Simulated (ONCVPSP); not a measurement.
# PBE ONCV dataset for Ga (Z = 31), scalar-relativistic all-electron reference.

Input for ONCVPSP 4.0.1:

```
# ATOM AND REFERENCE CONFIGURATION
# atsym  z   nc   nv     iexc    psfile
  Ga 31.00    5    3        4      upf
#
#   n    l    f
    1    0    2.00
    2    0    2.00
    2    1    6.00
    3    0    2.00
    3    1    6.00
    3    2   10.00
    4    0    2.00
    4    1    1.00
#
# PSEUDOPOTENTIAL AND OPTIMIZATION
# lmax
    2
#
#   l,   rc,      ep,       ncon, nbas, qcut
    0    1.60    0.00    3    7    3.60
    1    2.50    0.00    4    7    3.00
    2    1.40    0.00    3    7   10.20
#
# LOCAL POTENTIAL
# lloc, lpopt,  rc(5),   dvloc0
    4    3    1.35    2.00
#
# VANDERBILT-KLEINMAN-BYLANDER PROJECTORs
# l, nproj, debl
    0    3    3.50
    1    2    3.40
    2    2    3.40
#
# MODEL CORE CHARGE
# icmod, fcfact, rcfact
    3    5.25    1.30
#
# LOG DERIVATIVE ANALYSIS
# epsh1, epsh2, depsh
   -2.00    5.00    0.02
#
# OUTPUT GRID
# rlmax, drl
    6.00    0.01
#
# TEST CONFIGURATIONS
# ncnf
    4
# nvcnf
#   n    l    f
    3
    3    2   10.00
    4    0    2.00
    4    1    0.00
#
    3
    3    2   10.00
    4    0    1.00
    4    1    0.00
#
    3
    3    2   10.00
    4    0    0.00
    4    1    0.00
#
    3
    3    2   10.00
    4    0    0.00
    4    1    3.00
#
```

Command:

```bash
oncvpsp.x < Ga.dat > Ga.out
```

The program printed (shortened: citation, most of the input echo, consistency checks and plot data are left out):

```
ONCVPSP  (Optimized Norm-Conservinng Vanderbilt PSeudopotential)
scalar-relativistic version 4.0.1

#   n    l    f        energy (Ha)
    1    0    2.00    -3.7594425E+02
    2    0    2.00    -4.6389588E+01
    2    1    6.00    -4.0381495E+01
    3    0    2.00    -5.4435284E+00
    3    1    6.00    -3.6330117E+00
    3    2   10.00    -7.0391502E-01
    4    0    2.00    -3.2885947E-01
    4    1    1.00    -9.4783800E-02

Reference configufation results
  iterations    31
  all-electron total energy (Ha)   -1.94393780D+03

Begin loop to  construct optimized pseudo wave functions
and semi-local pseudopoentials for all angular momenta

   Wellstate for l =  0  n =  6
     eigenvalue =   3.1711
     asymptotic potential =   3.6711
     half-point radius =  3.1806

   Wellstate for l =  0  n =  7
     eigenvalue =   6.6711
     asymptotic potential =   7.1711
     half-point radius =  2.9795

Calculating optimized projector #   1

 for l=   0

    Fraction of norm inside rc  0.207285
    Optimizing pswf for qcut=   3.60 a_B^-1,  ecut=   6.47 Ha
    Residual kinetic energy error=  1.82D-03 Ha

    Energy error per electron        Cutoff
         Ha          eV             Ha
         0.01000     0.27211        4.57
         0.00100     0.02721        7.59
         0.00010     0.00272       41.09
         0.00001     0.00027       59.98

Calculating optimized projector #   2

 for l=   0

    Fraction of norm inside rc  0.103840
    Optimizing pswf for qcut=   3.60 a_B^-1,  ecut=   6.47 Ha
    Residual kinetic energy error=  7.36D-02 Ha

    Energy error per electron        Cutoff
         Ha          eV             Ha
         0.01000     0.27211        9.81
         0.00100     0.02721       26.51
         0.00010     0.00272       54.70
         0.00001     0.00027      113.36

Calculating optimized projector #   3

 for l=   0

    Fraction of norm inside rc  0.074274
    Optimizing pswf for qcut=   3.60 a_B^-1,  ecut=   6.47 Ha
    Residual kinetic energy error=  3.76D-01 Ha

    Energy error per electron        Cutoff
         Ha          eV             Ha
         0.01000     0.27211       39.17
         0.00100     0.02721       96.34
         0.00010     0.00272      157.42

   Wellstate for l =  1  n =  7
     eigenvalue =   3.3052
     asymptotic potential =   3.8052
     half-point radius =  4.4610

Calculating optimized projector #   1

 for l=   1

    Fraction of norm inside rc  0.310403
    Optimizing pswf for qcut=   3.00 a_B^-1,  ecut=   4.49 Ha
    Residual kinetic energy error=  2.03D-04 Ha

    Energy error per electron        Cutoff
         Ha          eV             Ha
         0.01000     0.27211        1.31
         0.00100     0.02721        2.27
         0.00010     0.00272        8.47
         0.00001     0.00027       21.47

Calculating optimized projector #   2

 for l=   1

    Fraction of norm inside rc  0.172626
    Optimizing pswf for qcut=   3.00 a_B^-1,  ecut=   4.49 Ha
    Residual kinetic energy error=  5.32D-02 Ha

    Energy error per electron        Cutoff
         Ha          eV             Ha
         0.01000     0.27211        7.27
         0.00100     0.02721       24.38
         0.00010     0.00272       31.26
         0.00001     0.00027       35.39

   Wellstate for l =  2  n =  5
     eigenvalue =   2.6961
     asymptotic potential =   3.1961
     half-point radius =  2.9092

Calculating optimized projector #   1

 for l=   2

    Fraction of norm inside rc  0.900344
    Optimizing pswf for qcut=  10.20 a_B^-1,  ecut=  51.99 Ha
    Residual kinetic energy error=  4.90D-05 Ha

    Energy error per electron        Cutoff
         Ha          eV             Ha
         0.01000     0.27211       39.35
         0.00100     0.02721       45.06
         0.00010     0.00272       50.17
         0.00001     0.00027      117.01

Calculating optimized projector #   2

 for l=   2

    Fraction of norm inside rc  0.124444
    Optimizing pswf for qcut=  10.20 a_B^-1,  ecut=  51.99 Ha
    Residual kinetic energy error=  2.42D-04 Ha

    Energy error per electron        Cutoff
         Ha          eV             Ha
         0.01000     0.27211       40.83
         0.00100     0.02721       47.69
         0.00010     0.00272       68.72
         0.00001     0.00027      163.88

Construct Vanderbilt / Kleinmman-Bylander projectors

B matrix Hermiticity error, ll=   0
   1   2   -1.9915E-04
   1   3    3.3917E-04
   2   3    2.0619E-04

  Orthonormal projector coefficients  4.0248E+01  5.3465E+00  8.5927E-01

B matrix Hermiticity error, ll=   1
   1   2    6.7318E-05

  Orthonormal projector coefficients  2.9784E+00  6.1429E-01

B matrix Hermiticity error, ll=   2
   1   2   -4.0934E-04

  Orthonormal projector coefficients -1.4318E+01 -4.7904E+00

Model core correction analysis
  based on d2Exc/dn_idn_j

d2excae - all-electron derivatives

   -3.047205D-02   -5.957693D-03   -2.348697D-03
   -5.956985D-03   -3.252014D-02   -2.437352D-02
   -2.348232D-03   -2.437046D-02   -2.832252D-02

d2excps - pseudofunction derivatives with no core correction

   -4.500185D-02   -6.531797D-03   -2.524185D-03
   -6.530883D-03   -3.335697D-02   -2.458243D-02
   -2.523708D-03   -2.457995D-02   -2.836227D-02

rms 2nd derivative error    4.860553E-03

rmatch, rhocmatch    0.6247   35.1627

Teter function model core charge with specified parameters

d2excps - pseudofunction derivatives with core correction

   -3.641822D-02   -6.394291D-03   -2.476868D-03
   -6.393356D-03   -3.331464D-02   -2.456791D-02
   -2.476383D-03   -2.456543D-02   -2.835721D-02

rms 2nd derivative error    2.013261E-03

Pseudoatom total energy  -71.594177

Diagnostic tests using Vanderbilt-Kleinman-Bylander pseudopotentials
  1 or more projectors used as specified by nproj input data

   l    rcore       rmatch      e in        delta e   norm test  slope test

   0   1.6073972   1.6562013  -0.3288595   0.0000179   1.0000251   0.9998113
   0   1.6073972   1.6562013   3.1711405   0.0000680   1.0004020   1.0004020
   0   1.6073972   1.6562013   6.6711405   0.0017001   0.9997715   0.9997715

   1   2.5024983   2.5784796  -0.0947838  -0.0000001   1.0000066   1.0000504
   1   2.5024983   2.5784796   3.3052162   0.0000385   1.0001123   1.0001123

   2   1.4007791   1.4433098  -0.7039150  -0.0000521   1.0001192   1.0001010
   2   1.4007791   1.4433098   2.6960850  -0.0002876   1.0001893   1.0001893

 Testing for bound ghosts
   n   l    E NL Schr. Eq   E Basis Diag.   E Cutoff

   1   0       -0.328842       -0.309160    100.58

   2   1       -0.094784       -0.087319     35.25

   3   2       -0.703967       -0.703538    131.98

 Testing for highly-localized positive-energy ghosts
       l    <radius>/rc     E Basis Diag.   E Cutoff

       0        0.888235        9.930224    100.58  WARNING - GHOST(+)

       0        0.831009      108.035533    100.58  WARNING - GHOST(+)

Test configuration 0

   n   l     f        eae           eps        diff
   1   0  2.0000 -375.94425129
   2   0  2.0000  -46.38958798
   2   1  6.0000  -40.38149478
   3   0  2.0000   -5.44352838
   3   1  6.0000   -3.63301169
   3   2 10.0000   -0.70391502   -0.70396710   -5.21D-05
   4   0  2.0000   -0.32885947   -0.32884152    1.79D-05
   4   1  1.0000   -0.09478380   -0.09478388   -7.68D-08

    Total energies and differences
      AE_ref= -1.94393780D+03  AE_tst= -1.94393780D+03  dif=  0.00D+00
      PS_ref= -7.15941774D+01  PS_tst= -7.15941774D+01  dif=  1.25D-10
      PSP excitation error= -1.25D-10

Test configuration 1

   n   l     f        eae           eps        diff
   1   0  2.0000 -376.25088414
   2   0  2.0000  -46.69347132
   2   1  6.0000  -40.68571976
   3   0  2.0000   -5.74784119
   3   1  6.0000   -3.93746457
   3   2 10.0000   -1.00775638   -1.00760465    1.52D-04
   4   0  2.0000   -0.60019325   -0.60022963   -3.64D-05

    Total energies and differences
      AE_ref= -1.94393780D+03  AE_tst= -1.94372876D+03  dif=  2.09D-01
      PS_ref= -7.15941774D+01  PS_tst= -7.13851130D+01  dif=  2.09D-01
      PSP excitation error= -2.71D-05

Test configuration 2

   n   l     f        eae           eps        diff
   1   0  2.0000 -376.70002363
   2   0  2.0000  -47.13262576
   2   1  6.0000  -41.12570041
   3   0  2.0000   -6.19075951
   3   1  6.0000   -4.38038008
   3   2 10.0000   -1.44638641   -1.44518337    1.20D-03
   4   0  1.0000   -0.95804225   -0.95691035    1.13D-03

    Total energies and differences
      AE_ref= -1.94393780D+03  AE_tst= -1.94295231D+03  dif=  9.85D-01
      PS_ref= -7.15941774D+01  PS_tst= -7.06089652D+01  dif=  9.85D-01
      PSP excitation error=  2.78D-04

Test configuration 3

psatom: WARNING lschvkbb convergence error n,l,iter=   2   1   4
ea(ii),et,emin,emax -1.031070E-01 -1.134177E-01 -1.134177E-01 -1.134177E-01
run_config: WARNING for fully non-local PS atom, stg. 1
 WARNING no output for configuration 4

Test configuration 4

   n   l     f        eae           eps        diff
   1   0  2.0000 -376.08068860
   2   0  2.0000  -46.51936368
   2   1  6.0000  -40.51148954
   3   0  2.0000   -5.57917813
   3   1  6.0000   -3.76853753
   3   2 10.0000   -0.83539303   -0.83436320    1.03D-03
   4   1  3.0000   -0.14769095   -0.14762950    6.15D-05

    Total energies and differences
      AE_ref= -1.94393780D+03  AE_tst= -1.94344641D+03  dif=  4.91D-01
      PS_ref= -7.15941774D+01  PS_tst= -7.11036606D+01  dif=  4.91D-01
      PSP excitation error=  8.73D-04
```

The run took about 3.5 s on one core of a shared server CPU.
